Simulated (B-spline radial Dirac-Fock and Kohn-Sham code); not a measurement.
**Scattering functions of At¹⁷⁺**

System: At¹⁷⁺ in the configuration [Xe] 4f14.

Calculated with a radial finite-basis atomic code, using Dirac-Fock orbitals of the configuration average with a finite nucleus. f₀ is the Fourier transform of the spherical electron density, S the Waller-Hartree incoherent function, and s = sin θ/λ. The electron scattering factor follows from the Mott-Bethe formula f_e = 0.023934 Å⁻¹·(Z − f₀)/s².

```
s (Å⁻¹)      f₀       S  f_e (Å)
      0  68.000   0.000        –
   0.06  67.676   0.290  115.177
   0.08  67.426   0.511   65.721
   0.09  67.275   0.644   52.373
   0.12  66.723   1.123   30.379
   0.14  66.274   1.505   22.867
   0.18  65.195   2.398   14.630
   0.22  63.898   3.429   10.435
   0.28  61.610   5.147    7.141
   0.34  59.010   6.976    5.381
   0.43  54.769   9.769    3.913
   0.53  49.936  12.826    2.988
   0.66  43.980  16.625    2.254
   0.81  37.980  20.600    1.715
   1.01  31.515  25.075    1.255
   1.26  25.415  29.750    0.898
   1.56  20.300  34.647    0.636
   1.93  16.453  39.934    0.440
    2.4  13.674  45.438    0.296
   2.98  11.128  50.255    0.199
    3.7   8.381  54.190    0.134
   4.59   6.149  57.492    0.090
   5.69   4.866  60.283    0.059
```

f₀ starts at the number of electrons, 68, and has fallen to half at s ≈ 0.93 Å⁻¹. The sum of ⟨r²⟩ over the electrons is 12.28 bohr². For an ion f_e diverges as s goes to zero, because of the net charge.
